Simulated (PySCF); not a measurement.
Ranking problems on computed properties.

Each SMILES stands for a single optimised conformer of the isolated species, non-relativistic unless stated. Electronic properties by PySCF.

The conformers computed, where there is a choice (atom-mapped SMILES and torsion angles):
- `[CH:1]#[C:2][C:3](=[C:4]=[S:5])[SiH2:6][CH:7]1[CH2:8][CH2:9]1`: C2–C3–Si6–C7 171°, C3–Si6–C7–C8 -163°
- `[F:1][C@@H:2]([SiH3:3])[CH2:4][SiH2:5][SiH2:6][S:7][SiH3:8]`: F1–C2–C4–Si5 56°, C2–C4–Si5–Si6 -59°, C4–Si5–Si6–S7 -154°, Si5–Si6–S7–Si8 -67°
- `[CH2:1]=[C:2]=[C:3]([C:4]#[C:5][CH3:6])[SiH2:7][C:8](=[O:9])[OH:10]`: C2–C3–Si7–C8 -9°, C3–Si7–C8–O9 -96°, H–O10–C8–Si7 -178°
- `[CH3:1][CH2:2][O:3][SiH2:4][C:5]#[C:6][C:7]#[C:8][CH:9]=[O:10]`: C1–C2–O3–Si4 -179°, C2–O3–Si4–C5 -57°
- `[CH3:1][C:2]([CH3:3])([NH:4][SiH2:5][NH2:6])[C:7]([F:8])([F:9])[F:10]`: C1–C2–N4–Si5 151°, C2–N4–Si5–N6 -73°, C1–C2–C7–F8 62°, H–N6–Si5–N4 175°, H–N6–Si5–N4 -49°
- `[CH2:1][SiH2:2][C:3](=[O:4])[SiH3:5]`: C1–Si2–C3–O4 -89°
- `[O:1]=[CH:2][O:3][C:4]1=[CH:5][C@@:6]2([SiH3:7])[CH:8]=[CH:9][C@@H:10]12`: O1–C2–O3–C4 1°, C2–O3–C4–C5 1°
- `[CH:1]#[C:2][SiH2:3]/[C:4]([C:5]#[CH:6])=[CH:7]\[S:8][CH3:9]`: C2–Si3–C4–C5 -100°, C4–C7–S8–C9 178°

The conformers of `CCN[SiH2]NCC(F)(F)F`, `S[SiH2]O[SiH2]S[SiH2]S`, `[H]/N=C\CN(C)[Si@H](O)C=C` and `N[SiH2]NCCCC(F)(F)F` aren't listed.

Question: Rank by dipole moment, highest first (PBE0/pcSseg-1 at GFN2-xTB geometries).
A. `C#CC(=C=S)[SiH2]C1CC1`
B. `CC(=S)C#CC1=CC[SiH2]1`
C. `O(CC)[SiH2]C#CC#CC=O`
D. `C=C=C(C#CC)[SiH2]C(=O)O`
E. `F[C@@H]([SiH3])C[SiH2][SiH2]S[SiH3]`

Answer: B (4.27 D), E (3.41 D), C (2.75 D), D (1.93 D), A (1.63 D).

Q: By how much do the two ends of that ranking differ?

A: By 2.64 D, between `CC(=S)C#CC1=CC[SiH2]1` and `C#CC(=C=S)[SiH2]C1CC1`.

Question: Rank by HOMO energy, lowest first (PBE0/pcSseg-1 at GFN2-xTB geometries).
A. `CC(C)(N[SiH2]N)C(F)(F)F`
B. `S[SiH2]O[SiH2]S[SiH2]S`
C. `C#CC(=C=S)[SiH2]C1CC1`
D. `CC(=S)C#CC1=CC[SiH2]1`
E. `CCO[SiH2]C#CC#CC=O`
F. `C(N([Si@@H](C=C)O)C)/C=N\[H]`
G. `CCN[SiH2]NCC(F)(F)F`

Answer: E (-8.04 eV), B (-7.51 eV), A (-7.29 eV), G (-6.91 eV), F (-6.71 eV), C (-6.41 eV), D (-6.21 eV).

Question: Rank by smallest rotational constant, lowest first (GFN2-xTB).
A. `C#CC(=C=S)[SiH2]C1CC1`
B. `C([SiH2][CH2])(=O)[SiH3]` [radical]
C. `C(#CC(C)=S)C1=CC[SiH2]1`
D. `CCO[SiH2]C#CC#CC=O`
E. `O=COC1=C[C@@]2([SiH3])C=C[C@@H]12`
F. `C=C=C(C#CC)[SiH2]C(=O)O`

Answer: D (0.282 GHz), C (0.389 GHz), F (0.481 GHz), A (0.552 GHz), E (0.635 GHz), B (1.592 GHz).

Q: By how much do the two ends of that ranking differ?

A: By 1.310 GHz, between `[CH2][SiH2]C(=O)[SiH3]` [doublet state] and `CCO[SiH2]C#CC#CC=O`.

Question: Rank by HOMO–LUMO gap, highest first (PBE0/pcSseg-1 at GFN2-xTB geometries).
A. `C#CC(=C=S)[SiH2]C1CC1`
B. `N[SiH2]NCCCC(F)(F)F`
C. `C(F)(F)(F)C(N[SiH2]N)(C)C`
D. `F[C@@H]([SiH3])C[SiH2][SiH2]S[SiH3]`
E. `C(/SC)=C(/[SiH2]C#C)C#C`
F. `O([SiH2]S[SiH2]S)[SiH2]S`

Answer: C (8.37 eV), B (7.72 eV), F (7.07 eV), D (6.43 eV), E (5.03 eV), A (4.09 eV).

Q: Give the two extremes of that set in kcal/mol.

A: `C#CC(=C=S)[SiH2]C1CC1`: 94 kcal/mol; `CC(C)(N[SiH2]N)C(F)(F)F`: 193 kcal/mol.

Cost: 13 timed runs behind this (inputs of 12 to 21 atoms) took 38 to 96 s of wall time each (median 51 s), on one thread of various Arm Neoverse and Intel Xeon processors. The hosts were shared, so the times are rough.
